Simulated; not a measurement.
`[F][InH][SeH]` + `N#CO[SiH3]` → `N#C[O][InH][F]` + `[SiH3][SeH]`  (redistribution)

Gas-phase electronic energies from the program, PBE0-D4/def2-TZVP geometries. CCSD(T)/CBS is the MP2 limit (def2-TZVPP, def2-QZVPP) plus CCSD(T) − MP2 in def2-TZVPP, frozen cores. Functionals use def2-TZVPP. B3LYP here is the variant with VWN-RPA as its local correlation; programs differ in this. def2 core potentials past Kr. For In, Se outer-core shells are correlated without core-valence functions, which leaves a few kJ/mol of doubt a bond. Scalar relativity is left out up to krypton. One conformer a species, not always the lowest.

`[F][InH][SeH]`:

```xyz
5

F    -0.009    1.875   -0.326
In    0.670    0.157    0.312
Se   -0.990   -1.605   -0.226
H     2.184    0.161    1.078
H    -1.855   -0.588   -0.839
```

`N#CO[SiH3]`:

```xyz
7

N    -1.408   -2.097   -1.044
C    -1.164   -1.046   -0.634
O    -0.925    0.126   -0.184
Si    0.595    0.646    0.361
H     0.348    2.038    0.779
H     1.005   -0.220    1.487
H     1.549    0.554   -0.765
```

`N#C[O][InH][F]`:

```xyz
6

N     0.811   -2.201    1.376
C     0.242   -1.219    1.145
O    -0.402   -0.146    0.933
In   -0.316    1.007   -0.731
F     0.926    0.170   -1.930
H    -1.260    2.389   -0.793
```

`[SiH3][SeH]`:

Z-matrix (Å, degrees):
```
Si
Se 1 2.279
H 1 1.484 2 111.4
H 1 1.484 2 111.5 3 -122.1
H 1 1.483 2 104.9 3 119.0
H 2 1.469 1 93.0 3 60.4
```

| level | ΔE (kcal/mol) | difference from CCSD(T)/CBS |
| --- | --- | --- |
| revPBE-D4 | 15.8 | -3.4 |
| r2SCAN-D4 | 18.2 | -1.0 |
| B3LYP-D4 | 19.7 | 0.5 |
| CAM-B3LYP-D4 | 20.2 | 1.0 |
| ωB97M-V | 19.6 | 0.4 |
| PBE | 17.1 | -2.1 |
| r2SCAN | 18.3 | -0.9 |
| CAM-B3LYP | 20.4 | 1.2 |
| HF/def2-SVP | 19.9 | 0.7 |
| MP2/def2-TZVPP | 20.0 | 0.8 |
| CCSD(T)/CBS | 19.2 | 0 |

Largest T1 diagnostic among the species: 0.017.

In def2-TZVPP, CCSD(T) changes the Hartree–Fock value by −2.5 kcal/mol (the triples alone add −0.6 kcal/mol) and MP2 changes it by −1.9 kcal/mol. Leaving LDA and LC-ωPBE aside and taking each functional with its dispersion term where it has one, the values, not all of them listed here, spread over 5.4 kcal/mol, from revPBE-D4 to BHLYP-D4. LDA lies +2.0 kcal/mol from PBE without D4.

CCSD(T)/CBS has its own doubt, a few kJ/mol and more with outer-core shells, so smaller differences from it don't rank the levels.

Wall times of runs on species here (5 to 7 atoms): revPBE-D4/def2-TZVPP single point (4 runs), 0.9 to 2.6 s each on 2 threads; BHLYP-D4/def2-TZVPP single point (4 runs), 1.3 to 7 s each on 2 threads; CAM-B3LYP-D4/def2-TZVPP single point (4 runs), 1.6 to 5.5 s each on 2 threads; B97M-V/def2-TZVPP single point (4 runs), 3.2 to 11 s each on 2 threads; CCSD(T)/def2-QZVPP single point, 13 s on one NVIDIA H100 GPU, with 2 threads; PBE0-D4/def2-TZVP vibrational analysis (4 runs), 33 s to 2.2 min each on 2 threads. They ran on AMD EPYC 7R13 or Arm Neoverse V1 (where recorded). Some hosts and some GPUs were shared with other jobs. The program was a development build.
